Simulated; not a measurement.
Cu(pzH)H (C₃H₅CuN₂), 11 atoms. Hardware: 4 threads of Arm Neoverse V1 on a shared host.

Correlated methods freeze 14 core orbitals.

**Question.** How many basis functions does each of these runs have, and roughly what does it cost? ωB97M-V/def2-TZVP, charge 0 singlet, energy, from earlier orbitals; CCSD(T)/def2-SVP, charge 0 singlet, energy, from earlier orbitals; PBE0-D4/def2-SVP, charge 0 singlet, energy with a search over starts; MP2/def2-TZVP, charge 0 singlet, energy, from earlier orbitals; B97M-V/def2-TZVP, charge 0 singlet, energy, from earlier orbitals; r2SCAN-D4/def2-TZVP, charge 0 singlet, energy, from earlier orbitals; ωB97X-V/def2-TZVP, charge 0 singlet, energy, from earlier orbitals; PBE0-D4/def2-TZVP, charge 0 singlet, energy, from earlier orbitals; PBE-D4/def2-SVP, charge 0 singlet, energy, from earlier orbitals; PBE-D4/def2-TZVP, charge 0 singlet, energy and forces, from earlier orbitals; PBE-D4/def2-SVP, charge 0 singlet, relaxation, 5 steps; HF/STO-3G, charge 0 singlet, energy.

**Answer.** Other jobs shared the machine, so times can vary by a factor of up to 3. A dash marks memory too small to be measured apart from the calling script's.

```
                                                                         run  functions  fitting or Cholesky vectors  wall time  peak host memory (GiB)
                                         HF/STO-3G, charge 0 singlet, energy         48                          581      0.6 s                       –
            PBE-D4/def2-SVP, charge 0 singlet, energy, from earlier orbitals        126                         1492      1.6 s                       –
        PBE0-D4/def2-SVP, charge 0 singlet, energy with a search over starts        126                         1332      2.7 s                       –
PBE-D4/def2-TZVP, charge 0 singlet, energy and forces, from earlier orbitals        230                         1523      3.6 s                       –
              MP2/def2-TZVP, charge 0 singlet, energy, from earlier orbitals        230                         1721      4.5 s                    0.64
          PBE0-D4/def2-TZVP, charge 0 singlet, energy, from earlier orbitals        230                         1612      4.9 s                     0.7
        r2SCAN-D4/def2-TZVP, charge 0 singlet, energy, from earlier orbitals        230                         1523      6.5 s                       –
                      PBE-D4/def2-SVP, charge 0 singlet, relaxation, 5 steps        126                         1492        7 s                       –
          ωB97X-V/def2-TZVP, charge 0 singlet, energy, from earlier orbitals        230                         1601       11 s                    0.86
          ωB97M-V/def2-TZVP, charge 0 singlet, energy, from earlier orbitals        230                         1601       13 s                    0.88
           B97M-V/def2-TZVP, charge 0 singlet, energy, from earlier orbitals        230                         1523       15 s                       –
           CCSD(T)/def2-SVP, charge 0 singlet, energy, from earlier orbitals        126                         1332       18 s                     0.8
```
